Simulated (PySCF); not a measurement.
# Vertical ionisation of several complexes

Computed with PySCF 2.14.0, PBE0, def2-SVP on the ligands and scalar-relativistic core potentials on the metal (def2; Stuttgart 1997 for actinides; CRENBL for Ra), no spin-orbit coupling, vacuum. One electron is taken off at the relaxed geometry; the lower of the one or two spin states computed is given. Charges are Mulliken's.

```
  compound    state  point group  M–first ligand (Å)  ionisation energy (eV)  −ε(HOMO) (eV)  state after  change of charge on M (e)  spin on M after (e)
  Hg(CH3)2  singlet          D3h               2.104                    9.06           7.02      doublet                       0.12                -0.06
TlCl3(H2O)  singlet           Cs               2.409                   10.83           8.85      doublet                       0.12                -0.04
      HgH2  singlet          D∞h               1.656                   10.47           8.00      doublet                       0.38                -0.06
      LrOF  singlet           Cs               1.843                    8.93           6.86      doublet                       0.63                 0.01
      LaSF  singlet           Cs               2.438                    7.85           5.78      doublet                       0.53                 0.02
```

Problem. What follows for compound Bi(NC)3, state singlet, point group C3v, M–first ligand (Å) 2.147?

Solution. ionisation energy (eV): 10.66, −ε(HOMO) (eV): 8.93, state after: doublet, change of charge on M (e): 0.20, spin on M after (e): 0.04.

One start shape was tried for each compound. Distances are means of the shortest metal–ligand contacts. Open shells may have lower solutions than those found. Unstable modes were found for Hg(CH3)2. Ligands: NC cyanide bound by N.

Run times: 18 timed runs behind this (inputs of 3 to 9 atoms) took 0.3 to 83 s of wall time each (median 6.4 s), on 2 threads of Arm Neoverse V1. The hosts were shared with other jobs, which can slow a run.
